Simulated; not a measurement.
The numbers below are computed, except where a source is named.
All-electron atom: Sm4+ in [Kr] 4d10 4f5 5s2 5p5 (not the ground configuration). Level of theory: Dirac Kohn-Sham, HCTH/407, spin-unpolarised, spherical densities, point nucleus; open shells are shared between the two j in proportion to 2j + 1 (a radial shooting solver on a logarithmic mesh with Libxc functionals).

Spin-orbit splittings of the eigenvalues, e(l+1/2) - e(l-1/2), with zeta = 2 splitting/(2l+1) and mean radii in bohr:

| shell | occ. | splitting (eV) | zeta (eV) | <r> j=l-1/2 | <r> j=l+1/2 |
|---|---|---|---|---|---|
| 2p | 6 | 602.8 | 401.9 | 0.08072 | 0.08734 |
| 3p | 6 | 122.2 | 81.50 | 0.2440 | 0.2568 |
| 3d | 10 | 26.61 | 10.65 | 0.2283 | 0.2323 |
| 4p | 6 | 27.00 | 18.00 | 0.5914 | 0.6200 |
| 4d | 10 | 4.865 | 1.946 | 0.6599 | 0.6699 |
| 4f | 5 | 0.6301 | 0.1800 | 0.8687 | 0.8772 |
| 5p | 5 | 4.231 | 2.821 | 1.487 | 1.559 |

Cost: the run behind this took 0.22 s (wall time) on one thread (processor not recorded).
